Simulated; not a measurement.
One change: `C/C=C(\F)CF` becomes `BO/C(F)=C/C`.

PBE0-D4/def2-TZVP geometries, multiplicity 1. Each molecule was computed in one conformer, which needn't be the lowest.

| property | `C/C=C(\F)CF` |
| --- | --- |
| HOMO–LUMO gap (PBE/def2-TZVPP) / eV | 5.55 |
| HOMO–LUMO gap (ωB97M-V/def2-TZVPP) / eV | 12.15 |
| size of the dipole moment (ωB97M-V/def2-TZVPP) / D | 0.33 |
| LUMO energy (PBE/def2-TZVPP) / eV | -0.42 |
| HOMO–LUMO gap (B3LYP/def2-TZVPP) / eV | 7.32 |
| size of the dipole moment (PBE/def2-TZVPP) / D | 0.34 |

What does the change do to each property? (An estimate is asked.)

The program gave:
```json
{"property": "HOMO–LUMO gap (PBE/def2-TZVPP) / eV", "`BO/C(F)=C/C`": "3.97", "shift": "-1.58"}
{"property": "HOMO–LUMO gap (ωB97M-V/def2-TZVPP) / eV", "`BO/C(F)=C/C`": "10.12", "shift": "-2.03"}
{"property": "size of the dipole moment (ωB97M-V/def2-TZVPP) / D", "`BO/C(F)=C/C`": "1.06", "shift": "0.73"}
{"property": "LUMO energy (PBE/def2-TZVPP) / eV", "`BO/C(F)=C/C`": "-1.93", "shift": "-1.51"}
{"property": "HOMO–LUMO gap (B3LYP/def2-TZVPP) / eV", "`BO/C(F)=C/C`": "5.61", "shift": "-1.71"}
{"property": "size of the dipole moment (PBE/def2-TZVPP) / D", "`BO/C(F)=C/C`": "1.38", "shift": "1.04"}
```

With PBE0 the HOMO rises by 0.17 eV and the LUMO falls by 1.56 eV, so the gap narrows by about 1.73 eV. PBE moves the HOMO by 0.06 eV and ωB97M-V by 0.22 eV. Dipoles are sizes alone; their direction can turn.

B3LYP here is the variant with VWN-RPA as its local correlation; programs differ in this.

Positive LUMOs are unbound, so they and the gaps depend on the basis.

Wall times of runs on species here (12 atoms): PBE0-D4/def2-TZVPP single point (2 runs), 2.9 to 4.9 s each; wB97M-V/def2-TZVPP single point (2 runs), 11 to 20 s each; B97M-V/def2-TZVPP single point, 16 s; PBE0-D4/def2-TZVP relaxation (2 runs), 24 to 33 s each; PBE0-D4/def2-TZVP vibrational analysis, 4.8 min. They ran on 4 threads of Arm Neoverse V1 (where recorded). Some hosts were shared, and the program was a development build.
